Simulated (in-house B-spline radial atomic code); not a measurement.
Settings and results of a run for At VIII (At7+) (an excited or competing configuration). Computed with a radial B-spline atomic code at the basis-set limit: Dirac-Hartree-Fock, average of configuration, Fermi nucleus of rms radius 5.53912 fm.

Command:
```bash
python run_scf.py task.json out
```
Settings (nuclear radius in fm, mass in u):
```
Z                85
configuration    [Xe] 4f14 5d9 8f1
hamiltonian      dirac
method           hf
spin_polarised   False
nucleus          fermi
rms_radius       5.53912
atomic_mass      209.98715
speed_of_light   137.035999084
```

Output (hartree, bohr):
```
 radial grid: 72 intervals, B-splines of order 8, outer radius 39.4805 bohr

 iter        energy (Eh)    residual
    1      -22884.743951    1.22e+00
    2      -22893.659163    2.54e-01
    3      -22894.654115    8.59e-02
    4      -22894.717665    3.39e-02
    5      -22894.727053    5.73e-03
    6      -22894.727499    2.28e-03
    7      -22894.727559    5.61e-05
    8      -22894.727559    1.77e-05
    9      -22894.727559    1.31e-06
   10      -22894.727559    9.20e-08

 total energy                    -22894.72756
 kinetic                           26981.0193
 electron-nucleus                 -57924.6305
 electron-electron                  8048.8837

 first-order corrections (not in the total)
   Gaunt                            31.5052
   retardation                      -3.3374
   frequency dependence             -0.6755
   self-energy                      24.2697
   Uehling                          -5.4022
   Wichmann-Kroll                    0.2609
   recoil                            0.0352

 orbital      occ     eigenvalue          <r>       <r^2>       <1/r>       r_max    small
 1s1/2      2.000     -3545.9683    0.0152882  0.00032527     107.136    0.009303  1.06e-01
 2s1/2      2.000      -651.7247    0.0635597  0.00485148     26.6755     0.05453  2.47e-02
 2p1/2      2.000      -625.7766    0.0520309   0.0034041     26.5832      0.0397  2.47e-02
 2p3/2      4.000      -530.0903    0.0612886  0.00457663     20.7915     0.04773  2.15e-02
 3s1/2      2.000      -164.6816      0.16506   0.0313273     9.77939      0.1534  8.37e-03
 3p1/2      2.000      -152.9974     0.155934   0.0284404     9.67571      0.1428  8.30e-03
 3p3/2      4.000      -131.1676     0.172662   0.0346563     8.16228      0.1588  7.38e-03
 3d3/2      4.000      -112.3579     0.149894   0.0263792     8.04379      0.1232  7.24e-03
 3d5/2      6.000      -107.8073     0.154939   0.0280575     7.71492      0.1275  6.99e-03
 4s1/2      2.000       -43.2208     0.362871    0.148669     4.15091      0.3439  2.90e-03
 4p1/2      2.000       -38.0621     0.363344     0.15024      4.0401      0.3412  2.81e-03
 4p3/2      4.000       -32.5371     0.396658    0.178765     3.53939      0.3725  2.48e-03
 4d3/2      4.000       -24.1675     0.398938    0.183654     3.34178       0.363  2.27e-03
 4d5/2      6.000       -23.1270     0.409682    0.193445     3.22744      0.3726  2.18e-03
 5s1/2      2.000       -11.5321     0.793013    0.702347     1.74441      0.7399  8.03e-04
 5p1/2      2.000        -9.5949     0.834295    0.780599     1.63798      0.7694  7.27e-04
 5p3/2      4.000        -8.4435     0.908326    0.924015      1.4662      0.8378  6.31e-04
 4f5/2      6.000       -12.1607     0.412781    0.201647     2.91148      0.3262  1.82e-03
 4f7/2      8.000       -11.9150      0.41846    0.207102     2.86829      0.3307  1.78e-03
 5d3/2      3.600        -5.5509      1.04332     1.23162     1.25327      0.9321  4.82e-04
 5d5/2      5.400        -5.3875      1.07214     1.29957     1.21305       0.958  4.58e-04
 8f5/2      0.429        -0.7064      7.76943      68.071    0.185616       8.613  3.11e-05
 8f7/2      0.571        -0.7046      7.79277     68.4671    0.184723       8.639  3.08e-05
```

Time taken, with all properties: 1.1 s on 1 thread of Intel(R) Xeon(R) 6975P-C (shared host).

For the Dirac Hamiltonian the kinetic term is c α·p + (β - 1)c².
